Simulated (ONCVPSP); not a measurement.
Be (Z = 4): ONCV pseudisation with PBE, non-relativistic reference atom.

Input for ONCVPSP 4.0.1:

```
# ATOM AND REFERENCE CONFIGURATION
# atsym  z   nc   nv     iexc    psfile
  Be 4.00    0    2        4      upf
#
#   n    l    f
    1    0    2.00
    2    0    1.00
#
# PSEUDOPOTENTIAL AND OPTIMIZATION
# lmax
    1
#
#   l,   rc,      ep,       ncon, nbas, qcut
    0    0.80    0.00    3    7   13.20
    1    0.70    0.05    3    7   13.30
#
# LOCAL POTENTIAL
# lloc, lpopt,  rc(5),   dvloc0
    4    5    0.55    3.00
#
# VANDERBILT-KLEINMAN-BYLANDER PROJECTORs
# l, nproj, debl
    0    2    1.20
    1    1    3.50
#
# MODEL CORE CHARGE
# icmod, fcfact, rcfact
    0    0.00    0.00
#
# LOG DERIVATIVE ANALYSIS
# epsh1, epsh2, depsh
   -6.00    5.00    0.04
#
# OUTPUT GRID
# rlmax, drl
    6.00    0.01
#
# TEST CONFIGURATIONS
# ncnf
    4
# nvcnf
#   n    l    f
    2
    1    0    2.00
    2    0    2.00
#
    2
    1    0    2.00
    2    0    0.00
#
    2
    1    0    2.00
    2    0    1.50
#
    2
    1    0    1.00
    2    0    2.00
#
```

Command:

```bash
oncvpspnr.x < Be.dat > Be.out
```

The program printed (shortened: citation, most of the input echo, consistency checks and plot data are left out):

```
ONCVPSP  (Optimized Norm-Conservinng Vanderbilt PSeudopotential)
scalar-relativistic version 4.0.1

#   n    l    f        energy (Ha)
    1    0    2.00    -4.3279130E+00
    2    0    1.00    -5.0339663E-01

Reference configufation results
  iterations    24
  all-electron total energy (Ha)   -1.42790255D+01

Begin loop to  construct optimized pseudo wave functions
and semi-local pseudopoentials for all angular momenta

Calculating optimized projector #   1

 for l=   0

    Fraction of norm inside rc  0.919260
    Optimizing pswf for qcut=  13.19 a_B^-1,  ecut=  86.93 Ha
    Residual kinetic energy error=  3.31D-05 Ha

    Energy error per electron        Cutoff
         Ha          eV             Ha
         0.01000     0.27211       56.67
         0.00100     0.02721       69.77
         0.00010     0.00272       80.60
         0.00001     0.00027      215.23

Calculating optimized projector #   2

 for l=   0

    Fraction of norm inside rc  0.028995
    Optimizing pswf for qcut=  13.19 a_B^-1,  ecut=  86.93 Ha
    Residual kinetic energy error=  9.42D-06 Ha

    Energy error per electron        Cutoff
         Ha          eV             Ha
         0.01000     0.27211       40.52
         0.00100     0.02721       60.18
         0.00010     0.00272       74.96
         0.00001     0.00027       87.26

   Wellstate for l =  1  n =  3
     eigenvalue =   0.0500
     asymptotic potential =   0.5500
     half-point radius =  7.3312

Calculating optimized projector #   1

 for l=   1

    Fraction of norm inside rc  0.015731
    Optimizing pswf for qcut=  13.28 a_B^-1,  ecut=  88.14 Ha
    Residual kinetic energy error=  5.34D-07 Ha

    Energy error per electron        Cutoff
         Ha          eV             Ha
         0.01000     0.27211        9.43
         0.00100     0.02721       25.82
         0.00010     0.00272       49.51
         0.00001     0.00027       67.12

Construct Vanderbilt / Kleinmman-Bylander projectors

B matrix Hermiticity error, ll=   0
   1   2    5.7243E-09

  Orthonormal projector coefficients -1.0883E+01 -3.0290E+00

Pseudoatom total energy  -13.994433

Diagnostic tests using Vanderbilt-Kleinman-Bylander pseudopotentials
  1 or more projectors used as specified by nproj input data

   l    rcore       rmatch      e in        delta e   norm test  slope test

   0   0.8037126   0.8281151  -4.3279130  -0.0000561   0.9999761   0.9999654
   0   0.8037126   0.8281151  -0.5033966  -0.0000003   0.9999983   1.0000004

   1   0.7004018   0.7216675   0.0500000  -0.0000840   1.0000007   1.0000007

 Testing for bound ghosts
   n   l    E NL Schr. Eq   E Basis Diag.   E Cutoff

   1   0       -4.327969       -4.327612    292.24
   2   0       -0.503397        0.161323    292.24

   2   1       -0.359285        0.447301    309.36

 Testing for highly-localized positive-energy ghosts
       l    <radius>/rc     E Basis Diag.   E Cutoff

Test configuration 0

   n   l     f        eae           eps        diff
   1   0  2.0000   -4.32791301   -4.32796912   -5.61D-05
   2   0  1.0000   -0.50339663   -0.50339689   -2.56D-07

    Total energies and differences
      AE_ref= -1.42790255D+01  AE_tst= -1.42790255D+01  dif=  0.00D+00
      PS_ref= -1.39944335D+01  PS_tst= -1.39944335D+01  dif=  4.26D-14
      PSP excitation error= -4.26D-14

Test configuration 1

   n   l     f        eae           eps        diff
   1   0  2.0000   -3.90261027   -3.90441821   -1.81D-03
   2   0  2.0000   -0.20612042   -0.20614295   -2.25D-05

    Total energies and differences
      AE_ref= -1.42790255D+01  AE_tst= -1.46299454D+01  dif= -3.51D-01
      PS_ref= -1.39944335D+01  PS_tst= -1.43453728D+01  dif= -3.51D-01
      PSP excitation error=  1.94D-05

Test configuration 2

   n   l     f        eae           eps        diff
   1   0  2.0000   -4.86045480   -4.85706943    3.39D-03

    Total energies and differences
      AE_ref= -1.42790255D+01  AE_tst= -1.36195703D+01  dif=  6.59D-01
      PS_ref= -1.39944335D+01  PS_tst= -1.33350447D+01  dif=  6.59D-01
      PSP excitation error=  6.63D-05

Test configuration 3

   n   l     f        eae           eps        diff
   1   0  2.0000   -4.10027285   -4.10140645   -1.13D-03
   2   0  1.5000   -0.34898548   -0.34900885   -2.34D-05

    Total energies and differences
      AE_ref= -1.42790255D+01  AE_tst= -1.44917606D+01  dif= -2.13D-01
      PS_ref= -1.39944335D+01  PS_tst= -1.42071758D+01  dif= -2.13D-01
      PSP excitation error=  7.22D-06

Test configuration 4

   n   l     f        eae           eps        diff
   1   0  1.0000   -5.55970774   -5.44591302    1.14D-01
   2   0  2.0000   -0.66284107   -0.65924447    3.60D-03

    Total energies and differences
      AE_ref= -1.42790255D+01  AE_tst= -9.91649000D+00  dif=  4.36D+00
      PS_ref= -1.39944335D+01  PS_tst= -9.68253744D+00  dif=  4.31D+00
      PSP excitation error=  5.06D-02
```

oncvpspnr.x prints “scalar-relativistic version” in its banner although the run is non-relativistic.

The run took about 2.4 s on one core of a shared server CPU.
